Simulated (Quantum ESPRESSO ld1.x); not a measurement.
Pa2+, 89 electrons, occupied as [Rn] 5f2.5 6d0.5 (fractional occupations, a model configuration). Calculated with ld1.x of Quantum ESPRESSO 7.5: Dirac Kohn-Sham, revPBE, spin-unpolarised, spherical densities, point nucleus; open shells are shared between the two j in proportion to 2j + 1.

Spin-orbit splittings of the eigenvalues, e(l+1/2) - e(l-1/2), with zeta = 2 splitting/(2l+1) and mean radii in bohr:

[
 {"shell": "2p", "occ.": "6", "splitting (eV)": "3627", "zeta (eV)": "2418", "<r> j=l-1/2": "0.04660", "<r> j=l+1/2": "0.05670"},
 {"shell": "3p", "occ.": "6", "splitting (eV)": "833.4", "zeta (eV)": "555.6", "<r> j=l-1/2": "0.1406", "<r> j=l+1/2": "0.1588"},
 {"shell": "3d", "occ.": "10", "splitting (eV)": "170.0", "zeta (eV)": "67.98", "<r> j=l-1/2": "0.1370", "<r> j=l+1/2": "0.1424"},
 {"shell": "4p", "occ.": "6", "splitting (eV)": "216.0", "zeta (eV)": "144.0", "<r> j=l-1/2": "0.3242", "<r> j=l+1/2": "0.3605"},
 {"shell": "4d", "occ.": "10", "splitting (eV)": "39.82", "zeta (eV)": "15.93", "<r> j=l-1/2": "0.3579", "<r> j=l+1/2": "0.3688"},
 {"shell": "4f", "occ.": "14", "splitting (eV)": "10.26", "zeta (eV)": "2.932", "<r> j=l-1/2": "0.3597", "<r> j=l+1/2": "0.3651"},
 {"shell": "5p", "occ.": "6", "splitting (eV)": "50.16", "zeta (eV)": "33.44", "<r> j=l-1/2": "0.7120", "<r> j=l+1/2": "0.7914"},
 {"shell": "5d", "occ.": "10", "splitting (eV)": "7.376", "zeta (eV)": "2.951", "<r> j=l-1/2": "0.8928", "<r> j=l+1/2": "0.9215"},
 {"shell": "5f", "occ.": "2.5", "splitting (eV)": "0.6854", "zeta (eV)": "0.1958", "<r> j=l-1/2": "1.572", "<r> j=l+1/2": "1.622"},
 {"shell": "6p", "occ.": "6", "splitting (eV)": "8.025", "zeta (eV)": "5.350", "<r> j=l-1/2": "1.703", "<r> j=l+1/2": "1.932"},
 {"shell": "6d", "occ.": "0.5", "splitting (eV)": "0.6054", "zeta (eV)": "0.2422", "<r> j=l-1/2": "2.810", "<r> j=l+1/2": "2.922"},
 {"shell": "7p", "occ.": "0", "splitting (eV)": "1.128", "zeta (eV)": "0.7520", "<r> j=l-1/2": "4.352", "<r> j=l+1/2": "4.801"}
]

Cost: the run behind this took 1.1 s on one thread of Intel Xeon at 2.6 GHz. The host was shared with other jobs.
